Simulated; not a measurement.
# Cost against result

Saddle point of CH$_{10}$BNSi, singlet (BSiH₅ ([BH2][SiH3]) + CH₅N ([CH3][NH2]) → CH₆BN ([BH2][NH][CH3]) + SiH₄; bonds formed: Si2–H5; dative contacts that become bonds: B1–N6; bonds broken: B1–Si2, H5–N6), PBE0-D4/def2-TZVP structure:

B1  (-0.807, -0.072, 0.516)
Si2  (0.582, -1.745, 0.908)
H3  (-1.461, -0.661, -0.306)
H4  (-1.261, 0.056, 1.620)
H5  (0.555, 0.033, 0.461)
N6  (-0.046, 1.185, -0.001)
C7  (0.028, 1.420, -1.422)
H8  (1.227, -2.355, -0.288)
H9  (1.623, -1.621, 1.969)
H10  (-0.486, -2.652, 1.396)
H11  (-0.120, 2.007, 0.574)
H12  (0.416, 0.525, -1.918)
H13  (-0.955, 1.634, -1.862)
H14  (0.707, 2.245, -1.649)
(Å)

Barriers are electronic and count from the start structure reached by relaxing down the imaginary mode.

Basis: as named in each row; cores frozen in the correlated methods. B3LYP uses VWN-RPA correlation. Extrapolation: Hartree–Fock as exp(−7.88 √X), correlation as X^−2.97.

Times are rough, for one single point on 4 threads of a shared host (Arm Neoverse V1).

The estimate by CCSD(T) at an estimated basis limit (MP2 extrapolated from triple and quadruple zeta, plus CCSD(T) − MP2 in triple zeta) is 1.901 eV.

| method | basis | time (s) | barrier (eV) | method less estimate |
| --- | --- | --- | --- | --- |
| HF | STO-3G | under 1 | 3.247 | 1.346 |
| PBE-D4 | STO-3G | under 1 | 2.059 | 0.157 |
| SPW92 | def2-SVP | under 1 | 1.495 | -0.406 |
| B3LYP-D4 | 6-31G | under 1 | 2.055 | 0.153 |
| PBE0-D4 | def2-SVP | under 1 | 1.779 | -0.123 |
| PBE-D4 | def2-SVP | under 1 | 1.592 | -0.309 |
| SPW92 | def2-TZVPP | 1 | 1.500 | -0.402 |
| PBE-D4 | def2-TZVPP | 2 | 1.591 | -0.311 |
| BLYP-D4 | def2-TZVPP | 2 | 1.684 | -0.217 |
| BHLYP-D4 | def2-TZVPP | 3 | 2.006 | 0.104 |
| B3LYP-D4 | def2-TZVPP | 3 | 1.808 | -0.093 |
| PBE0-D4 | def2-TZVPP | 3 | 1.758 | -0.143 |
| CAM-B3LYP-D4 | def2-TZVPP | 3 | 1.875 | -0.026 |
| wB97M-V | def2-SVP | 4 | 1.872 | -0.029 |
| r2SCAN-D4 | def2-TZVPP | 4 | 1.701 | -0.201 |
| r2SCAN0-D4 | def2-TZVPP | 4 | 1.817 | -0.084 |
| CCSD(T) | def2-SVP | 5 | 2.033 | 0.132 |
| B2PLYP | def2-TZVPP | 6 | 1.845 | -0.057 |
| PBE-QIDH | def2-TZVPP | 6 | 1.875 | -0.026 |
| RPA on PBE | def2-TZVPP | 6 | 1.923 | 0.021 |
| wB97X-V | def2-TZVPP | 8 | 1.892 | -0.009 |
| wB97M-V | def2-TZVPP | 8 | 1.868 | -0.033 |
| B97M-V | def2-TZVPP | 10 | 1.827 | -0.074 |
| MP2 | def2-QZVPP | 28 | 1.839 | -0.062 |
| CCSD(T) | def2-TZVPP | 150 | 1.941 | 0.040 |

All methods are single points on the PBE0-D4 structures.

The T1 diagnostic stays at or below 0.013.

Labels in which every atom is bracketed show which atoms are joined, not bond orders.
